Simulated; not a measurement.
Reactions of C₂H₅ClO₂Si, SMILES `CC(=O)O[SiH2]Cl`.

Program: an electronic-structure code. Geometries: PBE0-D4/def2-TZVP. ΔE: electronic, gas phase. CBS: MP2 limit from def2 TZ/QZ plus the TZ coupled-cluster correction, frozen cores. This one scheme is used for every species. DFT in def2-TZVPP. B3LYP here is the variant with VWN-RPA as its local correlation; programs differ in this. def2 core potentials past Kr. For Ge, Se, Sn outer-core shells are correlated without core-valence functions, which leaves a few kJ/mol of doubt a bond. Scalar relativity is left out up to krypton. One conformer a species, not always the lowest.

```
                                                                         reaction  CCSD(T)/CBS(def2) (kJ/mol)
                                              `CC(=O)O[SiH2]Cl` → `O=COC[SiH2]Cl`                         176
`CC(=O)O[SiH2]Cl` + `[CH3][GeH]([OH])[F]` → `[OH][GeH]([F])[SiH2]Cl` + `COC(C)=O`                         175
          `CC(=O)O[SiH2]Cl` + `C[Si]1(F)BN1` → `C[SiH2]OC(C)=O` + `F[Si]1(Cl)BN1`                           5
                                 `CC(=O)O[SiH2]Cl` + H–F → `CC(=O)O[SiH2]F` + HCl                           ?
          `CC(=O)O[SiH2]Cl` + `B[Se][SiH2]C` → `B[Se][SiH2]Cl` + `C[SiH2]OC(C)=O`                           ?
                                   `CC(=O)O[SiH2]Cl` + H₂ → `CC(=O)O[SiH3]` + HCl                          83
                  `CC(=O)O[SiH2]Cl` + `CO[SiH3]` → `CO[SiH2][SiH2]Cl` + `CC(=O)O`                          95
    `CC(=O)O[SiH2]Cl` + `B[CH2][SnH2][F]` → `CC(=O)O[SiH2]F` + `B[CH2][SnH2][Cl]`                           ?
  `CC(=O)O[SiH2]Cl` + `F[SiH](F)S[SiH3]` → `F[SiH](F)S[SiH2]Cl` + `CC(=O)O[SiH3]`                           6
                                             `CC(=O)O[SiH2]Cl` → `O=CC[SiH](O)Cl`                           8
```

(1) Fill in the missing values. (Best estimate.)

Largest T1 diagnostic: 0.015, for `CC(=O)O`.

Answers

(1) Computed: `CC(=O)O[SiH2]Cl` + H–F → `CC(=O)O[SiH2]F` + HCl: -42.9 kJ/mol; `CC(=O)O[SiH2]Cl` + `B[Se][SiH2]C` → `B[Se][SiH2]Cl` + `C[SiH2]OC(C)=O`: +5.3 kJ/mol; `CC(=O)O[SiH2]Cl` + `B[CH2][SnH2][F]` → `CC(=O)O[SiH2]F` + `B[CH2][SnH2][Cl]`: -82.5 kJ/mol.

Wall times of runs on species here (2 to 14 atoms): PBE0-D4/def2-TZVPP single point (23 runs), 0.05 to 5.5 s each on 2 to 4 threads, plus one NVIDIA H100 GPU for one of the runs; PBE0-D4/def2-TZVP relaxation (23 runs), 0.15 s to 3.8 min each on 2 to 4 threads, plus one NVIDIA H100 GPU for one of the runs; CCSD(T)/def2-TZVPP single point (23 runs), 0.1 s to 7.8 min each on 2 to 4 threads, plus one NVIDIA H100 GPU for one of the runs; PBE0-D4/def2-TZVP vibrational analysis (14 runs), 0.15 s to 4.9 min each on 2 to 4 threads. They ran on various AMD EPYC, Arm Neoverse and Intel Xeon processors (where recorded). Some hosts and some GPUs were shared, and the program was a development build.
